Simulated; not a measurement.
One group Y is varied and pulled off as a radical: Y-Bi(OH)2. Isolated molecules, 0 K electronic values unless said otherwise. Each species was relaxed from one start; no search for lower structures was made at this level. In the def2 sets, heavy atoms carry core potentials. Strings in code marks are SMILES.

Method: B3LYP-D3(BJ)/def2-TZVP // PBE0-D3(BJ)/def2-SVP. B3LYP has the VWN-RPA correlation part, as in Gaussian.

A: Y = isopropyl (`C[CH](C)[Bi]([OH])[OH]`)
B: Y = tert-butyl (`C[C](C)(C)[Bi]([OH])[OH]`)
C: Y = 2,2,2-trifluoroethyl (`FC([CH2][Bi]([OH])[OH])(F)F`)
D: Y = n-butyl (`C([CH2][Bi]([OH])[OH])CC`)
E: Y = but-3-enyl (`C=CC[CH2][Bi]([OH])[OH]`)
F: Y = phenyl (`[OH][Bi]([OH])[c]1ccccc1`)

Problem. Pick the species with the highest HOMO.

Solution. B (-6.43 eV); next is A (-6.76 eV).
